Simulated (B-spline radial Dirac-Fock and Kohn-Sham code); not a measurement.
Photoelectron lines of Th³⁺ at 4670 eV

System: thorium as Th³⁺, [Rn] 5f1.

Input of the calculation (task.json; shells as n, l, electrons):

```json
{"items": [{
  "Z": 90,
  "q": 3,
  "cfg": [[1, 0, 2], [2, 0, 2], [2, 1, 6], [3, 0, 2], [3, 1, 6], [3, 2, 10], [4, 0, 2], [4, 1, 6], [4, 2, 10], [4, 3, 14], [5, 0, 2], [5, 1, 6], [5, 2, 10], [5, 3, 1], [6, 0, 2], [6, 1, 6]],
  "A": 232,
  "rrms": 5.7848,
  "do": ["binding", "quiet", "photo"],
  "hv": [34.5, 53.8, 119.0, 220.0, 318.0, 349.0, 417.0, 567.0, 1530.0, 1940.0, 2280.0, 2940.0, 4670.0, 6290.0, 10700.0, 10900.0, 18500.0, 19400.0, 19500.0, 23000.0, 26600.0, 52500.0, 90500.0, 120000.0]
}]}
```

Command: `python xray_run.py task.json out`

Calculated with an atomic code on a B-spline grid, using independent-particle photoionisation in a Dirac-Hartree-Slater potential with a Latter tail, all multipoles, thresholds from Dirac-Fock ΔSCF. The asymmetry parameter β is from the dipole term alone. Kinetic energies are from the vacuum level. Open shells are spread statistically over j, without multiplet splitting.

The last column is dσ/dΩ = σ/(4π) · [1 + β P₂(cos θ)] at θ = 90° from the polarisation vector of linearly polarised light.

```csv
subshell,electrons,binding (eV),kinetic (eV),σ (kb),β,dσ/dΩ (kb/sr)
M3 (3p3/2),4,4080.7,589.3,61.6,1.05,2.34
M4 (3d3/2),4,3520.1,1149.9,93.1,0.92,3.99
M5 (3d5/2),6,3361.5,1308.5,?,?,?
N1 (4s),2,1363.2,3306.8,5.82,1.81,0.0443
N2 (4p1/2),2,1204.6,3465.4,7.49,1.67,0.0985
N3 (4p3/2),4,1000.8,3669.2,16.7,1.67,0.217
N4 (4d3/2),4,746.0,3924.0,16.4,1.39,0.395
N5 (4d5/2),6,708.3,3961.7,22.2,1.36,0.567
N6 (4f5/2),6,371.9,4298.1,6.35,1.02,0.247
N7 (4f7/2),8,362.7,4307.3,7.83,0.99,0.314
O1 (5s),2,325.4,4344.6,1.56,1.82,0.0110
O2 (5p1/2),2,262.9,4407.1,1.83,1.72,0.0204
O3 (5p3/2),4,216.8,4453.2,3.84,1.73,0.0420
O4 (5d3/2),4,122.1,4547.9,2.94,1.44,0.0656
O5 (5d5/2),6,115.3,4554.7,3.93,1.38,0.0972
O6 (5f5/2),0.43,26.84,4643.2,0.0374,1.02,0.00145
O7 (5f7/2),0.57,26.35,4643.6,0.0452,0.99,0.00181
P1 (6s),2,73.43,4596.6,0.327,1.83,0.00226
P2 (6p1/2),2,53.46,4616.5,0.331,1.73,0.00357
P3 (6p3/2),4,45.31,4624.7,0.658,1.73,0.00695
```

Problem. What are σ and β for M5 (3d5/2)?

Solution. σ = 127 kb, the largest of all subshells and 33 % of the total, and β = 1.07, which gives dσ/dΩ = 4.70 kb/sr.

Run: 5.9 s of CPU time on 1 thread of Intel(R) Xeon(R) 6975P-C (shared host), peak memory 0.54 GiB.
